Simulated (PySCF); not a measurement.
A GIAO shielding run with PySCF 2.14 (density fitting, non-relativistic, gas phase) on SMILES CC#C[Si@@]1(O)CC[SiH2]N1, C5H11NOSi2:

```
$ OMP_NUM_THREADS=1 python probes_run.py task.json out

{"job": {"kind": "nmr", "xc": "PBE0", "basis": "pcSseg-1"}, "charge": 0, "multiplicity": 1}
C      3.927021    -0.695298     1.441985
C      2.588136    -0.713197     0.895441
C      1.474354    -0.733764     0.439007
Si    -0.237687    -0.734787    -0.247897
O     -0.454317    -2.263731    -0.781244
C     -1.548248    -0.049232     0.949830
C     -2.537183     0.833388     0.175698
Si    -1.612769     1.695171    -1.245735
N     -0.455227     0.442737    -1.511799
H      4.429240     0.231903     1.166600
H      4.499182    -1.537274     1.052991
H      3.886496    -0.766401     2.528805
H     -1.245550    -2.492748    -1.261675
H     -2.077122    -0.832161     1.496336
H     -1.046825     0.560410     1.702355
H     -3.034384     1.533603     0.847922
H     -3.325101     0.205345    -0.246092
H     -0.998124     2.965904    -0.838605
H     -2.424883     1.875317    -2.454512
H      0.187843     0.485491    -2.282137
```

Hardware: 1 thread of an Arm Neoverse N1, shared host. The job also computes population analyses, field gradients, ring-centre shieldings.

Q: How large is the calculation?

A: 84 electrons, 222 basis functions and 1192 auxiliary functions.

Q: How long does it take, and how much memory does it need?

A: 110 s of wall time, with 14 SCF cycles and 4 response iterations; peak memory 1.1 GiB. Times on a shared host scatter by some tens of per cent.
